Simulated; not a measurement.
Consider the ligand exchange at the Al–O bond: `[CH3][AlH][O]BN` + `[NH2][AlH2]` → `[CH3][AlH][NH][AlH2]` + `NBO`.

Calculated with an electronic-structure code (gas phase, PBE0-D4/def2-TZVP geometries, no zero-point term in ΔE). CCSD(T)/CBS is the MP2 limit (def2-TZVPP, def2-QZVPP) plus CCSD(T) − MP2 in def2-TZVPP, frozen cores. This one scheme is used for every species. DFT in def2-TZVPP. Each species was taken in one conformer, which may not be the lowest.

`[CH3][AlH][O]BN`:

```xyz
12

C     0.075    2.399    0.825
Al    1.084    0.816    0.325
O     0.279   -0.613   -0.031
B    -0.350   -1.809   -0.099
N    -0.838   -2.306   -1.317
H    -1.000    2.211    0.879
H     0.240    3.210    0.108
H     0.402    2.779    1.799
H     2.662    0.796    0.194
H    -0.506   -2.476    0.892
H    -0.743   -1.815   -2.189
H    -1.304   -3.192   -1.387
```

`[NH2][AlH2]`:

Z-matrix (Å, degrees):
```
N
Al 1 1.766
H 1 1.007 2 124.9
H 1 1.007 2 124.9 3 180.0
H 2 1.583 1 117.9 3 -180.0
H 2 1.583 1 117.9 3 0.0
```

`[CH3][AlH][NH][AlH2]`:

```xyz
11

C     1.250   -0.612    1.297
Al   -0.372   -1.127    0.352
N    -1.115   -0.016   -0.841
Al   -0.630    1.610   -1.387
H     1.086   -0.609    2.379
H     2.055   -1.332    1.111
H     1.612    0.378    1.009
H    -1.096   -2.522    0.587
H    -1.956   -0.376   -1.278
H     0.675    2.249   -0.756
H    -1.509    2.357   -2.474
```

`NBO`:

```xyz
7

N     0.582   -0.895    0.042
B    -0.359    0.132   -0.066
O     0.047    1.423    0.148
H     1.547   -0.724    0.271
H     0.351   -1.860   -0.103
H    -1.500   -0.129   -0.343
H    -0.667    2.053    0.052
```

| level | ΔE (kJ/mol) |
| --- | --- |
| PBE-D4 | 40.5 |
| PBE0 | 43.4 |
| SCS-MP2/def2-TZVPP | 44.9 |
| CCSD/def2-TZVPP | 45.2 |

Q: What does CCSD(T)/CBS give? (Estimate.)

A: the program gave: +44.7 kJ/mol. The listed levels differ from it by -4.2, -1.3, 0.2, 0.5 kJ/mol.

Largest T1 diagnostic among the species: 0.012.

The D4 term adds −3.5 kJ/mol with B3LYP and −1.8 kJ/mol with PBE0; it sums over pairs of atoms, weighted by their polarisabilities, and B3LYP, whose exchange is more repulsive, gets the larger term. In def2-TZVPP, CCSD(T) changes the Hartree–Fock value by −14.3 kJ/mol (the triples alone add −2.6 kJ/mol) and MP2 changes it by −14.5 kJ/mol.

B3LYP here is the variant with VWN-RPA as its local correlation; programs differ in this.

CCSD(T)/CBS has its own doubt, a few kJ/mol and more with outer-core shells, so smaller differences from it don't rank the levels.

Wall times of runs on species here (6 to 12 atoms): PBE-D4/def2-TZVPP single point (4 runs), 1.5 to 4.3 s each on 2 to 4 threads; PBE0-D4/def2-TZVPP single point (4 runs), 1.5 to 4.8 s each on 2 to 4 threads; MP2/def2-QZVPP single point (2 runs), 23 to 35 s each on 2 to 4 threads; PBE0-D4/def2-TZVP relaxation (4 runs), 10 s to 3.1 min each on 2 to 4 threads; PBE0-D4/def2-TZVP vibrational analysis (3 runs), 46 s to 3.6 min each on 2 threads; CCSD(T)/def2-TZVPP single point (4 runs), 8 s to 8.9 min each on 2 to 4 threads. The processor was Arm Neoverse V1 (where recorded). Some hosts were shared, so the times are rough. The program was a development build.
